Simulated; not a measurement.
`BCBN` and `B[CH]([AlH2])BN` differ in one atom or group.

PBE0-D4/def2-TZVP geometries, multiplicity 1. Each molecule was computed in one conformer, which needn't be the lowest.

```csv
property,`BCBN`
HOMO–LUMO gap (PBE0/def2-TZVPP) / eV,7.13
HOMO energy (ωB97M-V/def2-TZVPP) / eV,-10.68
HOMO–LUMO gap (PBE/def2-TZVPP) / eV,4.83
size of the dipole moment (PBE/def2-TZVPP) / D,2.26
HOMO energy (B3LYP/def2-TZVPP) / eV,-8.12
size of the dipole moment (B3LYP/def2-TZVPP) / D,2.10
```

(1) What does the change do to each property? (An estimate is asked.)

Results:

(1) The program gave:
```csv
property,`B[CH]([AlH2])BN`,shift
HOMO–LUMO gap (PBE0/def2-TZVPP) / eV,6.72,-0.41
HOMO energy (ωB97M-V/def2-TZVPP) / eV,-9.88,0.80
HOMO–LUMO gap (PBE/def2-TZVPP) / eV,4.75,-0.08
size of the dipole moment (PBE/def2-TZVPP) / D,3.45,1.19
HOMO energy (B3LYP/def2-TZVPP) / eV,-7.50,0.62
size of the dipole moment (B3LYP/def2-TZVPP) / D,3.30,1.20
```

With PBE0 the HOMO rises by 0.62 eV and the LUMO rises by 0.21 eV, so the gap narrows by about 0.41 eV. PBE moves the HOMO by 0.43 eV and ωB97M-V by 0.80 eV. Dipoles are sizes alone; their direction can turn.

B3LYP here is the variant with VWN-RPA as its local correlation; programs differ in this.

Positive LUMOs are unbound, so they and the gaps depend on the basis.

Wall-clock times of runs on species here (11 to 13 atoms): PBE0-D4/def2-TZVPP single point (2 runs), 3 to 5.5 s each on 2 to 4 threads; PBE0-D4/def2-TZVP vibrational analysis, 2.4 min on 2 threads. They ran on AMD EPYC 7R43 or Arm Neoverse V1. The hosts were shared with other jobs. The program was a development build.
